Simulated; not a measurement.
```yaml
crystal:
  periodic: [false, false, false]
  atoms:
    - {symbol: Xx, position_ang: [-0.263409, 1.811563, 1.255732]}
    - {symbol: N, position_ang: [0.045705, 0.415981, 0.639520]}
    - {symbol: Ge, position_ang: [2.009699, -0.281996, 0.516285]}
    - {symbol: C, position_ang: [-1.125785, -0.555877, 0.047046]}
    - {symbol: C, position_ang: [-1.057696, -0.732481, -1.641849]}
    - {symbol: H, position_ang: [-1.538333, 2.236080, 1.316390]}
    - {symbol: H, position_ang: [0.744297, 2.569488, 1.718886]}
    - {symbol: H, position_ang: [2.646146, -0.028961, -1.064888]}
    - {symbol: H, position_ang: [1.959031, -1.974871, 0.841370]}
    - {symbol: H, position_ang: [2.938553, 0.560986, 1.683258]}
    - {symbol: H, position_ang: [-1.048438, -1.660928, 0.578327]}
    - {symbol: H, position_ang: [-2.204474, -0.077309, 0.372111]}
    - {symbol: H, position_ang: [-1.969576, -1.448041, -2.033590]}
    - {symbol: H, position_ang: [-0.005615, -1.245570, -2.002663]}
    - {symbol: H, position_ang: [-1.154524, 0.355262, -2.193121]}
basis:
  gaussian: {orbitals: aug-cc-pVDZ}
magnetization: {spin_polarized: true, initial_magnetization: 0}
hamiltonian: {xc: {name: revPBE}}
scf: {lower_state_search: off}
```

```sh
$ dft run in.yaml --threads 2 --pin off --events-out ev --progress --plain --max-ram 32768MiB --backend cpu
```

Task: How does the program answer? (Estimate.)

Result: the program gave: The program refused the input.
```
Error: YAML parse error: error: line 4 column 16: `Xx` is not an element symbol (H … Og, case-exact)
 --> <input>:4:16
2 |   periodic: [false, false, false]
3 |   atoms:
4 |     - {symbol: Xx, position_ang: [-0.263409, 1.811563, 1.255732]}
5 |     - {symbol: N, position_ang: [0.045705, 0.415981, 0.639520]}
6 |     - {symbol: Ge, position_ang: [2.009699, -0.281996, 0.516285]}
```
